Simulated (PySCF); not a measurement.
PySCF input for C₃H₇BO₂, SMILES C[C@H]1OCB1O, M06-2X/def2-TZVP. Coordinates come from a B3LYP-D3(BJ)/def2-SVP optimisation. The structure was generated by enumeration; whether it is a known compound was not checked. One conformer was computed; it need not be the lowest.

```python
import numpy as np
from pyscf import gto, scf, dft, lo
from pyscf.data import radii
from pyscf.prop.polarizability import rks as pol

mol = gto.M(
    atom='''
    C    -1.75619795   -0.95075022    0.10024045
    C    -0.80028829    0.16429322   -0.29345208
    O    -0.51397919    1.06345384    0.82545069
    C     0.92541692    0.90360701    0.82176233
    B     0.75758691   -0.11166549   -0.38852859
    O     1.51642528   -0.89916798   -1.16720745
    H    -1.34280550   -1.56189707    0.91843535
    H    -2.71756122   -0.53514500    0.44377230
    H    -1.95215543   -1.61186097   -0.75955683
    H    -1.22551129    0.74116288   -1.13961702
    H     1.45195763    1.85840890    0.62383191
    H     1.30330659    0.51099135    1.78625015
    H     2.46168196   -0.86051958   -0.96772315
    ''',
    basis='def2-TZVP',
    charge=0,
    spin=0,
    max_memory=1600,
    verbose=4,
)
mf = dft.RKS(mol, xc='m06-2x').density_fit(auxbasis='def2-universal-jkfit')
mf.grids.level = 4
mf.conv_tol = 1e-10
mf.max_cycle = 100
mf.kernel()
mf.analyze()

# [left out here: the lines that compute and print the populations, bond orders and multipoles]
```

Output:

```
PySCF version 2.14.0

[INPUT] verbose = 4
[INPUT] num. atoms = 13
[INPUT] num. electrons = 46
[INPUT] charge = 0
[INPUT] spin (= nelec alpha-beta = 2S) = 0
[INPUT] symmetry False subgroup None
[INPUT] Mole.unit = angstrom
[INPUT] Symbol           X                Y                Z      unit          X                Y                Z       unit  Magmom
[INPUT]  1 C     -1.756197950000  -0.950750220000   0.100240450000 AA   -3.318733146023  -1.796657528670   0.189426997103 Bohr   0.0
[INPUT]  2 C     -0.800288290000   0.164293220000  -0.293452080000 AA   -1.512325688797   0.310469189923  -0.554544061884 Bohr   0.0
[INPUT]  3 O     -0.513979190000   1.063453840000   0.825450690000 AA   -0.971279902826   2.009636503717   1.559875733433 Bohr   0.0
[INPUT]  4 C      0.925416920000   0.903607010000   0.821762330000 AA    1.748784529839   1.707569773137   1.552905743184 Bohr   0.0
[INPUT]  5 B      0.757586910000  -0.111665490000  -0.388528590000 AA    1.431631775456  -0.211017193665  -0.734212626663 Bohr   0.0
[INPUT]  6 O      1.516425280000  -0.899167980000  -1.167207450000 AA    2.865628467567  -1.699181222178  -2.205702411052 Bohr   0.0
[INPUT]  7 H     -1.342805500000  -1.561897070000   0.918435350000 AA   -2.537534633560  -2.951557697061   1.735591274619 Bohr   0.0
[INPUT]  8 H     -2.717561220000  -0.535145000000   0.443772300000 AA   -5.135446432539  -1.011277486930   0.838608108668 Bohr   0.0
[INPUT]  9 H     -1.952155430000  -1.611860970000  -0.759556830000 AA   -3.689039115283  -3.045975784176  -1.435354384743 Bohr   0.0
[INPUT] 10 H     -1.225511290000   0.741162880000  -1.139617020000 AA   -2.315880700662   1.400594856894  -2.153564054693 Bohr   0.0
[INPUT] 11 H      1.451957630000   1.858408900000   0.623831910000 AA    2.743802265173   3.511883848454   1.178871457664 Bohr   0.0
[INPUT] 12 H      1.303306590000   0.510991350000   1.786250150000 AA    2.462892511441   0.965633703522   3.375523573463 Bohr   0.0
[INPUT] 13 H      2.461681960000  -0.860519580000  -0.967723150000 AA    4.651904710183  -1.626146331026  -1.828731717901 Bohr   0.0

nuclear repulsion = 226.444470603837
number of shells = 94
number of NR pGTOs = 332
number of NR cGTOs = 228
basis = def2-TZVP
ecp = {}


******** <class 'pyscf.df.df_jk.DFRKS'> ********
method = DFRKS
initial guess = minao
damping factor = 0
level_shift factor = 0
DIIS = <class 'pyscf.scf.diis.CDIIS'>
diis_start_cycle = 1
diis_space = 8
diis_damp = 0
SCF conv_tol = 1e-10
SCF conv_tol_grad = None
SCF max_cycles = 100
direct_scf = False
XC library pyscf.dft.libxc version 7.1.2
    S. Lehtola, C. Steigemann, M. J. T. Oliveira, and M. A. L. Marques,  SoftwareX 7, 1–5 (2018)
XC functionals = m06-2x
    Y. Zhao and D. G. Truhlar,  Theor. Chem. Acc. 120, 215 (2008)
    Y. Zhao and D. G. Truhlar,  Theor. Chem. Acc. 120, 215 (2008)
radial grids:
    Treutler-Ahlrichs [JCP 102, 346 (1995); DOI:10.1063/1.469408] (M4) radial grids

becke partition: Becke, JCP 88, 2547 (1988); DOI:10.1063/1.454033
pruning grids: <function nwchem_prune>
grids dens level: 4
symmetrized grids: False
atomic radii adjust function: <function treutler_atomic_radii_adjust>
small_rho_cutoff = 0
Set gradient conv threshold to 1e-05
Initial guess from minao.
tot grids = 280408
******** <class 'pyscf.df.df.DF'> ********
auxbasis = def2-universal-jkfit
init E= -294.686586918655
  HOMO = -0.29962934673442  LUMO = -0.0421343264693625  gap/eV = 7.00680
cycle= 1 E= -293.724131043195  delta_E= 0.962  |g|= 0.743  |ddm|=  2.6
  HOMO = -0.214180179000707  LUMO = 0.036878250454292  gap/eV = 6.83165
cycle= 2 E= -293.682083917991  delta_E= 0.042  |g|= 0.941  |ddm|= 1.15
  HOMO = -0.320646156459568  LUMO = 0.0324581749407864  gap/eV = 9.60846
cycle= 3 E= -293.83183543975  delta_E= -0.15  |g|= 0.0719  |ddm|= 0.636
  HOMO = -0.321455764128196  LUMO = 0.029103719254172  gap/eV = 9.53921
cycle= 4 E= -293.832673281266  delta_E= -0.000838  |g|= 0.0382  |ddm|= 0.0739
  HOMO = -0.323006719893021  LUMO = 0.0319964155593791  gap/eV = 9.66013
cycle= 5 E= -293.832947455276  delta_E= -0.000274  |g|= 0.011  |ddm|= 0.0299
  HOMO = -0.321677667033864  LUMO = 0.0322353213951496  gap/eV = 9.63046
cycle= 6 E= -293.832967729327  delta_E= -2.03e-05  |g|= 0.0035  |ddm|= 0.00821
  HOMO = -0.322246872779257  LUMO = 0.0320613760527403  gap/eV = 9.64122
cycle= 7 E= -293.832970325338  delta_E= -2.6e-06  |g|= 0.000728  |ddm|= 0.00405
  HOMO = -0.322155063003859  LUMO = 0.0320851481034236  gap/eV = 9.63937
cycle= 8 E= -293.832970469998  delta_E= -1.45e-07  |g|= 0.000164  |ddm|= 0.000925
  HOMO = -0.322172936992657  LUMO = 0.0320974291099314  gap/eV = 9.64019
cycle= 9 E= -293.832970477074  delta_E= -7.08e-09  |g|= 5.58e-05  |ddm|= 0.000227
  HOMO = -0.322174995613776  LUMO = 0.0320951402602813  gap/eV = 9.64018
cycle= 10 E= -293.832970477874  delta_E= -8e-10  |g|= 1.8e-05  |ddm|= 7.1e-05
  HOMO = -0.322175287112602  LUMO = 0.0320948414334356  gap/eV = 9.64018
cycle= 11 E= -293.832970477965  delta_E= -9.13e-11  |g|= 4.94e-06  |ddm|= 2.08e-05
[...]
pop of  2 O 4px           0.00020
pop of  2 O 4py           0.00039
pop of  2 O 4pz           0.00032
pop of  2 O 3dxy          0.00132
pop of  2 O 3dyz          0.00284
pop of  2 O 3dz^2         0.00179
pop of  2 O 3dxz          0.00113
pop of  2 O 3dx2-y2       0.00247
pop of  2 O 4dxy          0.00008
pop of  2 O 4dyz          0.00020
pop of  2 O 4dz^2         0.00007
pop of  2 O 4dxz          0.00007
pop of  2 O 4dx2-y2       0.00010
pop of  2 O 4f-3          0.00004
pop of  2 O 4f-2          0.00006
pop of  2 O 4f-1          0.00011
pop of  2 O 4f+0          0.00004
pop of  2 O 4f+1          0.00006
pop of  2 O 4f+2          0.00009
pop of  2 O 4f+3          0.00010
pop of  3 C 1s            1.99995
pop of  3 C 2s            1.01764
pop of  3 C 3s            0.00307
pop of  3 C 4s            0.00098
pop of  3 C 5s            0.00006
pop of  3 C 2px           0.79273
pop of  3 C 2py           1.14244
pop of  3 C 2pz           1.15931
pop of  3 C 3px           0.00452
pop of  3 C 3py           0.00252
pop of  3 C 3pz           0.00246
pop of  3 C 4px           0.00038
pop of  3 C 4py           0.00039
pop of  3 C 4pz           0.00044
pop of  3 C 3dxy          0.00342
pop of  3 C 3dyz          0.00161
pop of  3 C 3dz^2         0.00076
pop of  3 C 3dxz          0.00323
pop of  3 C 3dx2-y2       0.00184
pop of  3 C 4dxy          0.00023
pop of  3 C 4dyz          0.00040
pop of  3 C 4dz^2         0.00038
pop of  3 C 4dxz          0.00021
pop of  3 C 4dx2-y2       0.00017
pop of  3 C 4f-3          0.00015
pop of  3 C 4f-2          0.00021
pop of  3 C 4f-1          0.00061
pop of  3 C 4f+0          0.00014
pop of  3 C 4f+1          0.00027
pop of  3 C 4f+2          0.00017
pop of  3 C 4f+3          0.00043
pop of  4 B 1s            1.99977
pop of  4 B 2s            0.77142
pop of  4 B 3s            0.00593
pop of  4 B 4s            0.00038
pop of  4 B 5s            0.00108
pop of  4 B 2px           0.77982
pop of  4 B 2py           0.49035
pop of  4 B 2pz           0.56056
pop of  4 B 3px           0.00601
pop of  4 B 3py           0.00637
pop of  4 B 3pz           0.00725
pop of  4 B 4px           0.00089
pop of  4 B 4py           0.00084
pop of  4 B 4pz           0.00076
pop of  4 B 3dxy          0.00147
pop of  4 B 3dyz          0.00142
pop of  4 B 3dz^2         0.00161
pop of  4 B 3dxz          0.00167
pop of  4 B 3dx2-y2       0.00249
pop of  4 B 4dxy          0.00033
pop of  4 B 4dyz          0.00047
pop of  4 B 4dz^2         0.00037
pop of  4 B 4dxz          0.00041
pop of  4 B 4dx2-y2       0.00034
pop of  4 B 4f-3          0.00054
pop of  4 B 4f-2          0.00094
pop of  4 B 4f-1          0.00045
pop of  4 B 4f+0          0.00037
pop of  4 B 4f+1          0.00056
pop of  4 B 4f+2          0.00037
pop of  4 B 4f+3          0.00050
pop of  5 O 1s            1.99998
pop of  5 O 2s            1.55483
pop of  5 O 3s            0.00309
pop of  5 O 4s            0.00090
pop of  5 O 5s            0.00002
pop of  5 O 2px           1.40556
pop of  5 O 2py           1.74029
pop of  5 O 2pz           1.75562
pop of  5 O 3px           0.00538
pop of  5 O 3py           0.00207
pop of  5 O 3pz           0.00232
pop of  5 O 4px           0.00038
pop of  5 O 4py           0.00048
pop of  5 O 4pz           0.00054
pop of  5 O 3dxy          0.00135
pop of  5 O 3dyz          0.00331
pop of  5 O 3dz^2         0.00204
pop of  5 O 3dxz          0.00217
pop of  5 O 3dx2-y2       0.00227
pop of  5 O 4dxy          0.00010
pop of  5 O 4dyz          0.00030
pop of  5 O 4dz^2         0.00008
pop of  5 O 4dxz          0.00011
pop of  5 O 4dx2-y2       0.00009
pop of  5 O 4f-3          0.00015
pop of  5 O 4f-2          0.00021
pop of  5 O 4f-1          0.00006
pop of  5 O 4f+0          0.00017
pop of  5 O 4f+1          0.00019
pop of  5 O 4f+2          0.00011
pop of  5 O 4f+3          0.00043
pop of  6 H 1s            0.88822
pop of  6 H 2s            0.00387
pop of  6 H 3s            0.00228
pop of  6 H 2px           0.00008
pop of  6 H 2py           0.00023
pop of  6 H 2pz           0.00044
pop of  7 H 1s            0.87726
pop of  7 H 2s            0.00411
pop of  7 H 3s            0.00237
pop of  7 H 2px           0.00051
pop of  7 H 2py           0.00013
pop of  7 H 2pz           0.00010
pop of  8 H 1s            0.87924
pop of  8 H 2s            0.00367
pop of  8 H 3s            0.00227
pop of  8 H 2px           0.00006
pop of  8 H 2py           0.00032
pop of  8 H 2pz           0.00041
pop of  9 H 1s            0.88597
pop of  9 H 2s            0.00445
pop of  9 H 3s            0.00247
pop of  9 H 2px           0.00026
pop of  9 H 2py           0.00045
pop of  9 H 2pz           0.00044
pop of  10 H 1s           0.87973
pop of  10 H 2s           0.00428
pop of  10 H 3s           0.00243
pop of  10 H 2px          0.00019
pop of  10 H 2py          0.00075
pop of  10 H 2pz          0.00014
pop of  11 H 1s           0.87965
pop of  11 H 2s           0.00427
pop of  11 H 3s           0.00243
pop of  11 H 2px          0.00014
pop of  11 H 2py          0.00018
pop of  11 H 2pz          0.00075
pop of  12 H 1s           0.62345
pop of  12 H 2s           0.00772
pop of  12 H 3s           0.00578
pop of  12 H 2px          0.00081
pop of  12 H 2py          0.00126
pop of  12 H 2pz          0.00122
 [note: PySCF takes these on meta-Lowdin orbitals]
 ** Mulliken atomic charges  **
charge of    0C =     -0.32605
charge of    1C =      0.00660
charge of    2O =     -0.43426
charge of    3C =     -0.14110
charge of    4B =      0.35422
charge of    5O =     -0.48461
charge of    6H =      0.10486
charge of    7H =      0.11552
charge of    8H =      0.11403
charge of    9H =      0.10596
charge of   10H =      0.11248
charge of   11H =      0.11258
charge of   12H =      0.35976
Dipole moment(X, Y, Z, Debye):  2.37656, -0.83057, -0.59346
Mulliken charges [-0.4056 -0.0401 -0.3176 -0.1912  0.2181 -0.383   0.1274  0.1483  0.137
  0.1138  0.1261  0.1266  0.3403] spin [0. 0. 0. 0. 0. 0. 0. 0. 0. 0. 0. 0. 0.]
lowdin charges [-0.2842 -0.2447  0.1528 -0.2414 -0.6294  0.2169  0.1263  0.1267  0.1304
  0.1539  0.1368  0.1365  0.2194] spin [0. 0. 0. 0. 0. 0. 0. 0. 0. 0. 0. 0. 0.]
meta_lowdin charges [-0.3261  0.0066 -0.4343 -0.1411  0.3542 -0.4846  0.1049  0.1155  0.114
  0.106   0.1125  0.1126  0.3598] spin [0. 0. 0. 0. 0. 0. 0. 0. 0. 0. 0. 0. 0.]
IAO charges [-0.4083 -0.054  -0.4439 -0.2282  0.4306 -0.5142  0.1335  0.1451  0.1422
  0.1361  0.1415  0.1415  0.3782] spin [0. 0. 0. 0. 0. 0. 0. 0. 0. 0. 0. 0. 0.]
bond order C1-C2: Mayer 0.950, Wiberg (Lowdin) 1.254
bond order C1-O3: Mayer -0.012, Wiberg (Lowdin) 0.104
bond order C2-O3: Mayer 0.929, Wiberg (Lowdin) 1.300
bond order C2-C4: Mayer -0.011, Wiberg (Lowdin) 0.288
bond order O3-C4: Mayer 0.962, Wiberg (Lowdin) 1.370
bond order C1-B5: Mayer 0.018, Wiberg (Lowdin) 0.170
bond order C2-B5: Mayer 1.004, Wiberg (Lowdin) 1.094
bond order O3-B5: Mayer 0.012, Wiberg (Lowdin) 0.319
bond order C4-B5: Mayer 1.015, Wiberg (Lowdin) 1.176
bond order B5-O6: Mayer 1.432, Wiberg (Lowdin) 2.070
bond order C1-H7: Mayer 0.963, Wiberg (Lowdin) 0.898
bond order C1-H8: Mayer 0.972, Wiberg (Lowdin) 0.900
bond order C1-H9: Mayer 0.968, Wiberg (Lowdin) 0.896
bond order C2-H10: Mayer 0.941, Wiberg (Lowdin) 0.801
bond order B5-H10: Mayer 0.002, Wiberg (Lowdin) 0.102
bond order C4-H11: Mayer 0.946, Wiberg (Lowdin) 0.861
bond order B5-H11: Mayer 0.013, Wiberg (Lowdin) 0.103
bond order C4-H12: Mayer 0.942, Wiberg (Lowdin) 0.861
bond order B5-H12: Mayer 0.016, Wiberg (Lowdin) 0.103
bond order B5-H13: Mayer 0.024, Wiberg (Lowdin) 0.153
bond order O6-H13: Mayer 0.862, Wiberg (Lowdin) 0.933
dipole / D [ 2.3766 -0.8306 -0.5935] traceless quadrupole (Buckingham) / D A [[ 9.3386  1.805   2.5004]
 [ 1.805  -4.6533 -4.4248]
 [ 2.5004 -4.4248 -4.6853]]
ESP charges [-0.6518  0.5298 -0.4519 -0.1331  0.2358 -0.6035  0.1811  0.158   0.149
 -0.0332  0.0865  0.0999  0.4336]
Isotropic polarizability 54.6787126002
Polarizability anisotropy 10.3228201954
 [note: PySCF takes this from the diagonal elements only, so it depends on the axes; with the off-diagonal ones (xy 3.32, xz 1.03, yz 4.39 bohr^3) the true anisotropy is larger]
```

Self-consistency was reached.
